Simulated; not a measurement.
Species: the fermium ion Fm17+. Configuration: [Hg] 5f3. Calculated with a radial shooting solver on a logarithmic mesh with Libxc functionals: non-relativistic Kohn-Sham, LDA (Slater exchange, Perdew-Wang correlation), spin-unpolarised, spherical densities, point nucleus; relativity is left out, which matters for an element this heavy.

Radial electron density D(r) = 4 pi r^2 rho(r):

```
   r/bohr * D(r) (the largest magnitude, 188, reaches the edge; | marks zero)
 0.002562 |         *
 0.003444 |               *
  0.00463 |                      *
 0.006225 |                             *
 0.008437 |                                   *
  0.01134 |                                     *
  0.01525 |                                    *
   0.0205 |                                   *
  0.02757 |                                        *
  0.03706 |                                                  *
  0.04983 |                                                      *
    0.067 |                                                *
  0.09007 |                                                 *
   0.1221 |                                                     *
   0.1641 |                                         *
   0.2207 |                                      *
   0.2967 |                                       *
   0.3989 |                     *
   0.5363 |             *
    0.721 |           *
   0.9694 |    *
    1.303 |*
    1.766 *
    2.375 *
```

D(r) has 5 maxima, at r = 0.0114, 0.0467, 0.115, 0.267, 0.590 bohr, and minima at 0.0191, 0.0761, 0.197, 0.528 bohr, inside which lie 1.89, 11.45, 31.04, 62.64 electrons.

The run behind this took 0.14 s on one thread (processor not recorded).
